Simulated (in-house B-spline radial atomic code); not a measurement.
Atomic self-consistent-field run: neutral nobelium (an excited or competing configuration). Level of theory: Dirac-Hartree-Fock, average of configuration, Fermi nucleus of rms radius 5.89892 fm; calculated with an all-electron radial atomic-structure program (B-spline basis).

Command:
```bash
python run_scf.py task.json out
```
Settings (nuclear radius in fm, mass in u):
```
Z                102
configuration    [Rn] 5f14 7s1 8g1
hamiltonian      dirac
method           hf
spin_polarised   False
nucleus          fermi
rms_radius       5.89892
atomic_mass      259.101
speed_of_light   137.035999084
```

Output (hartree, bohr):
```
 radial grid: 93 intervals, B-splines of order 8, outer radius 245.7 bohr

 iter        energy (Eh)    residual
    1      -36736.132547    2.66e+00
    2      -36737.133499    2.88e-01
    3      -36740.343216    9.54e-02
    4      -36740.597278    3.54e-02
    5      -36740.598552    1.53e-02
    6      -36740.603008    7.64e-03
    7      -36740.605123    1.62e-03
    8      -36740.605202    1.68e-04
    9      -36740.605203    1.14e-05
   10      -36740.605203    5.43e-07

 total energy                    -36740.60520
 kinetic                           47946.0578
 electron-nucleus                 -97617.5419
 electron-electron                 12930.8789

 first-order corrections (not in the total)
   Gaunt                            61.6495
   retardation                      -6.4016
   frequency dependence             -1.6563
   self-energy                      54.0031
   Uehling                         -16.0257
   Wichmann-Kroll                    0.9474
   recoil                            0.0415

 orbital      occ     eigenvalue          <r>       <r^2>       <1/r>     <1/r^2>       r_max    small
 1s1/2      2.000     -5526.9212    0.0116198 0.000192864     149.405     66885.4    0.006638  1.63e-01
 2s1/2      2.000     -1083.0578    0.0478273  0.00278755     38.7705     11782.5     0.04112  3.92e-02
 2p1/2      2.000     -1047.5963    0.0381052  0.00187156     38.8086     3941.77     0.02836  3.95e-02
 2p3/2      4.000      -809.0173     0.049761  0.00302282     25.7005      911.35     0.03866  3.18e-02
 3s1/2      2.000      -285.6362      0.12524   0.0181328     13.9036     2838.05      0.1169  1.37e-02
 3p1/2      2.000      -269.3347     0.116937   0.0161123     13.8227     996.542      0.1075  1.37e-02
 3p3/2      4.000      -212.4171     0.137683   0.0220906     10.3502     234.959      0.1275  1.14e-02
 3d3/2      4.000      -187.3640     0.118164   0.0164004     10.2321     132.703     0.09737  1.13e-02
 3d5/2      6.000      -176.6741     0.124087   0.0179587     9.61486     113.788      0.1026  1.07e-02
 4s1/2      2.000       -78.8513     0.269911   0.0824035     5.94587     797.925      0.2591  5.13e-03
 4p1/2      2.000       -71.2019     0.266738   0.0811516     5.83963     278.855      0.2543  5.04e-03
 4p3/2      4.000       -55.4415     0.304934    0.105701     4.68358     67.8917      0.2914  4.22e-03
 4d3/2      4.000       -43.4674     0.298345    0.102543      4.5044     37.1616      0.2781  3.99e-03
 4d5/2      6.000       -40.6873     0.309327    0.109997     4.28658     31.9776      0.2884  3.79e-03
 5s1/2      2.000       -19.0362     0.550398    0.338777     2.67342       216.6      0.5268  1.76e-03
 5p1/2      2.000       -15.7733     0.566442    0.360523     2.56099     72.8389      0.5368  1.65e-03
 5p3/2      4.000       -11.6680     0.645903     0.46851     2.12603     17.9356      0.6092  1.34e-03
 4f5/2      6.000       -24.9184     0.291366   0.0984133     4.04312       19.66      0.2401  3.43e-03
 4f7/2      8.000       -24.1450     0.296583    0.101812     3.96159     18.7842      0.2446  3.34e-03
 5d3/2      4.000        -6.8412     0.705769    0.566477     1.90185     8.80927      0.6431  1.11e-03
 5d5/2      6.000        -6.2168     0.733637    0.612014     1.81314     7.53301      0.6664  1.04e-03
 6s1/2      2.000        -3.0252      1.22756     1.69089     1.10268     43.2947       1.111  4.21e-04
 6p1/2      2.000        -1.9584      1.35354     2.06946    0.990041     12.7918       1.196  3.47e-04
 6p3/2      4.000        -1.2785      1.64586     3.07121    0.784724     2.72509        1.42  2.28e-04
 5f5/2      6.000        -0.7978      1.01375     1.25554     1.31345      2.9775      0.7768  5.86e-04
 5f7/2      8.000        -0.7005      1.05554      1.3737     1.26612     2.75466      0.7943  5.50e-04
 7s1/2      1.000        -0.4224      3.60731     14.6112    0.343264     3.59708       3.122  4.06e-05
 8g7/2      0.444        -0.0078      85.9934     8350.89   0.0156281 0.000434369       97.69  2.08e-07
 8g9/2      0.556        -0.0078      85.9934     8350.89   0.0156281 0.000434372       97.69  2.08e-07
```

Time taken, with all properties: 11 s on 1 thread of Arm Neoverse V1 (shared host).

For the Dirac Hamiltonian the kinetic term is c α·p + (β - 1)c².

8g7/2 reaches the box edge.

8g9/2 reaches the box edge.
